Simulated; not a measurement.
Abstraction of H: GeH(OH)3 + Si(CH3)F2 → Ge(OH)3 + SiH(CH3)F2

Species: GeH(OH)3, singlet; Si(CH3)F2, doublet; Ge(OH)3, doublet; SiH(CH3)F2, singlet. A radical takes H: the energy is the difference in strength between the Ge–H bond broken and the Si–H bond made.

Shapes, held fixed at every level: PBE0-D4/def2-TZVP. Flexible molecules stand in one conformer, not always the lowest. Programs: an electronic-structure code. The zero-point and thermal change to 298 K, harmonic and unscaled (PBE0-D4/def2-TZVP), is +0.6 kJ/mol.

```csv
level,kind,ΔH(298 K) (kJ/mol),less CCSD(T)/def2-TZVPP,core time (sum over the molecules)
MP2/def2-SVP,perturbation theory,-37.2,+7.5,–
MP2/def2-TZVPP,perturbation theory,-42.3,+2.4,–
PBE-D4/def2-TZVPP,GGA,-54.1,-9.4,17 s
r2SCAN-D4/def2-TZVPP,meta-GGA,-50.8,-6.1,31 s
B3LYP-D4/def2-TZVPP,global hybrid,-56.9,-12.2,25 s
r2SCAN0-D4/def2-TZVPP,global hybrid,-46.2,-1.5,30 s
B2PLYP/def2-TZVPP,double hybrid,-52.1,-7.4,31 s
CCSD(T)/def2-TZVPP,coupled cluster or CI,-44.7,0.0,11 min
```

The highest level, CCSD(T)/def2-TZVPP, gives ΔH(298 K) = -44.7 kJ/mol; the levels span -56.9 to -37.2. The column of differences is taken from that level and isn't an error. No measured value is set beside it here. Open shells run unrestricted. Relativity is left out for Ge. Outer-core shells of Ge are correlated, in sets that cover them unevenly. Core time is wall time times threads, on shared x86 and Arm servers, and rough.

Timing: 32 timed runs behind this (inputs of 7 to 8 atoms) took 0.9 s to 2.1 min of wall time each (median 4.2 s), on 2 to 4 threads of AMD EPYC 7R13 (where recorded), plus one NVIDIA H100 GPU for one of the runs. Some hosts and some GPUs were shared with other jobs. The program was a development build.
